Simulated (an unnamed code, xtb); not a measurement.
C5H9ClF2: 9 structures ranked

9 gas-phase structures of C5H9ClF2, from a drawn sample of its isomers (lower ones may exist). Each was relaxed with GFN2-xTB; where two conformers were screened, the lower at r2SCAN-D4/def2-SVP//GFN2-xTB is listed:

A. `CC(C)(F)[C@](C)(F)Cl`, a singlet
B. `C[C@H](CCl)CC(F)F`, a singlet
C. `CC(CF)(CF)CCl`, a singlet
D. `CC(C)CC(F)(F)Cl`, a singlet
E. `CCCCC(F)(F)Cl`, a singlet
F. `FCC[C@H](F)CCCl`, a singlet
G. `C[C@@H](CF)[C@H](Cl)CF`, a singlet
H. `CC[C@@H](F)[C@](C)(F)Cl`, a singlet
I. `CC[C@](C)(Cl)C(F)F`, a singlet

Problem. Which do you expect lowest at r2SCAN-D4/def2-SVP//GFN2-xTB, and how would the others follow?

Solution. Calculated order at r2SCAN-D4/def2-SVP//GFN2-xTB: D (0.0), A (0.1), E (0.6), I (0.8), B (3.4), H (4.8), F (13.5), C (14.1), G (15.7) kcal/mol. Less than 1 kcal/mol parts D and A; A and E; E and I; F and C, so the order within those pairs means little. CCSD(T)/def2-SVP + ΔMP2/def2-TZVPP after further relaxation puts I lowest instead.

Energies above the lowest of each column, in kcal/mol; the last columns are at r2SCAN-D4/def2-SVP geometries and were run for some of them only (a dash: not run or not comparable):

| structure | GFN2-xTB | HF/STO-3G | r2SCAN-D4/def2-SVP//GFN2-xTB | r2SCAN-D4/def2-SVP | CCSD(T)/def2-SVP + ΔMP2/def2-TZVPP |
| --- | --- | --- | --- | --- | --- |
| D | 1.3 | 1.3 | 0.0 | 0.0 | 1.1 |
| A | 0.0 | 6.9 | 0.1 | 0.2 | 0.1 |
| E | 2.3 | 0.0 | 0.6 | 0.7 | 1.6 |
| I | 0.6 | 7.2 | 0.8 | 1.0 | 0.0 |
| B | 2.2 | 7.7 | 3.4 | 3.5 | 0.9 |
| H | 2.9 | 8.6 | 4.8 | 4.9 | – |
| F | 5.6 | 13.7 | 13.5 | – | – |
| C | 4.8 | 17.0 | 14.1 | – | – |
| G | 6.0 | 18.1 | 15.7 | – | – |

CCSD(T)/def2-SVP + ΔMP2/def2-TZVPP puts I lowest of those it was run on, with A and B within 1 kcal/mol; HF/STO-3G picks E, r2SCAN-D4/def2-SVP//GFN2-xTB picks D, r2SCAN-D4/def2-SVP picks D. CCSD(T)/def2-SVP + ΔMP2/def2-TZVPP orders those it was run on as I (0.0), A (0.1), B (0.9), D (1.1), E (1.6) kcal/mol. Less than 1 kcal/mol parts I and A; A and B; B and D; D and E, so the order within those pairs means little. Flexible structures stand in one conformer each, not always the lowest. Frequencies (GFN2-xTB) were run for A, B, D, E, I alone. ΔMP2 is the change of the MP2 energy from the smaller to the larger basis.

Over these structures GFN2-xTB departs from r2SCAN-D4/def2-SVP//GFN2-xTB by 3.9 kcal/mol on average once a common shift is removed. The r2SCAN-D4/def2-SVP//GFN2-xTB energy: about 2.5 s on a shared host (unnamed code, xtb 6.7.1).

Hardware for the timed runs behind this: 4 threads of Arm Neoverse V2. The machines were shared with other jobs. The unnamed code was a development build.
